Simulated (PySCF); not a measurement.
Members of one family of related compounds. Computed, not measured: TDDFT CAM-B3LYP/def2-SVPD, vertical, gas phase, core orbitals frozen in the response in PySCF. Geometries: PBE0-D3(BJ)/def2-SVP; one conformer of each isolated species. Triplets are in the Tamm–Dancoff approximation. 'Strongest' means the level of largest summed f among the lowest 10 singlets; it needn't be the same kind of state in each.

Question: Rank by computed lowest singlet excitation energy, lowest first.
A. BH2(tBu) (`[H]B([H])C(C)(C)C`)
B. BH2(iPr) (`[H]B([H])C(C)C`)
C. BH2(NMe2) (`[H]B([H])N(C)C`)
D. BH2(OiPr) (`[H]B([H])OC(C)C`)

Answer: A (5.42 eV), B (5.62 eV), D (6.30 eV), C (6.99 eV).

```
           SMILES  S1 (eV)  LUMO (eV)  strongest (eV)  gap (eV)  first f ≥ 0.01 (nm)  f (strongest)  S1 mainly
[H]B([H])C(C)(C)C     5.42      -0.10            8.81      9.43                  155           0.12  H→L (94%)
   [H]B([H])C(C)C     5.62      -0.09            8.76      9.67                  161           0.08  H→L (92%)
  [H]B([H])OC(C)C     6.30       0.72            8.22     10.66                  151           0.19  H→L (95%)
   [H]B([H])N(C)C     6.99       1.22            7.07     10.03                  175           0.28  H→L (94%)
```

H and L stand for HOMO and LUMO.

- `[H]B([H])C(C)(C)C`: Löwdin shares by element: HOMO carbon 46% or more, boron 24% (atoms not listed hold the other 31%); LUMO boron 50%, hydrogen 21% or more, carbon 8% or more (atoms not listed hold the other 21%).
- `[H]B([H])C(C)C`: Löwdin shares by element: HOMO carbon 49%, boron 23% (atoms not listed hold the other 29%); LUMO boron 51%, hydrogen 20% or more, carbon 13% or more (atoms not listed hold the other 16%).
- `[H]B([H])OC(C)C`: Löwdin shares by element: HOMO oxygen 33%, hydrogen 30% or more, boron 27%; LUMO boron 44%, oxygen 25%, hydrogen 24% or more.
- `[H]B([H])N(C)C`: Löwdin shares by element: HOMO nitrogen 50%, carbon 19%, boron 14% (atoms not listed hold the other 17%); LUMO boron 32%, carbon 29%, hydrogen 6% or more (atoms not listed hold the other 32%).


Cost: 4 timed runs behind this (TDDFT CAM-B3LYP/def2-SVPD; inputs of 12 to 16 atoms) took 15 to 38 s of wall time each, on one thread of Arm Neoverse N1 or Arm Neoverse V1. The hosts were shared, so the times are rough.
